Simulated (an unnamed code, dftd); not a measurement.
System: CH$_{2}$N, charge 0, doublet. CH2N (SMILES C=[N], doublet).
B3LYP-D3(BJ)/def2-TZVP minimum from the unnamed code:
```
C
N 1 1.2376
H 1 1.0983 2 121.59
H 1 1.0983 3 116.83 2 -180.00
```
Charge 0, spin multiplicity 2.

Property: enthalpy of formation at 298 K (by atomisation, with harmonic B3LYP-D3(BJ) thermal terms and the atoms' measured values of the G2/97 table; no spin-orbit terms), in kJ/mol. UHF or UKS for unpaired electrons; spin-orbit terms are left out. Correlated methods leave the cores frozen. Rows without X2C or -DK are non-relativistic. CBS(X,Y): correlation extrapolated as X^-3, Hartree-Fock from the larger set (Q,5: extrapolated as (X+1)exp(-9√X)). A bracket is a step between two methods taken in the basis named. The functionals are non-relativistic, so their misses hold any scalar relativity. 'core' is core correlation in cc-pwCVTZ, 'X2C' scalar relativity in cc-pVTZ-DK, both at CCSD(T). Where a partner has so few electrons that a lower coupled-cluster level is exact, that level stands in. The UHF reference of CH2N (C=[N], doublet) is spin-contaminated (<S^2> up to 0.18 over the pure value in the sets run).

Compared with CCSD(T)/CBS(cc-pVQZ,cc-pV5Z) + [CCSDT(Q) - CCSD(T)]/cc-pVTZ + [CCSDTQ - CCSDT(Q)]/cc-pVDZ + core + X2C (unnamed code): 239.5 kJ/mol.

Costs are rough ratios of core time, to one figure, on one kind of shared machine, summed over the single points of the molecules; atoms, geometries and frequencies are left out. The first row took roughly 1 core seconds; short runs hold start-up time.

```
level                                             program  cost relative to the first row  difference (kJ/mol)
-----------------------------------------  --------------  ------------------------------  -------------------
CAM-B3LYP-D3(BJ)/def2-TZVPD               unnamed + dftd3                               1                -22.1
CAM-B3LYP-D4/def2-TZVPD                   unnamed + dftd4                               1                -21.9
r2SCANh-D4/def2-TZVPD                     unnamed + dftd4                               1                  7.6
r2SCANh/def2-TZVPD                                unnamed                               1                  8.2
CCSD(T)/cc-pVQZ                                   unnamed                              20                 24.7
CCSD(T)/CBS(cc-pVTZ,cc-pVQZ) + core + X2C         unnamed                              50                  2.6
CCSDT(Q)/cc-pVTZ                                  unnamed                             300                 48.7
```

The dearest row costs roughly 300 times the first. Costs within a factor of two don't rank. The table holds for this case alone.
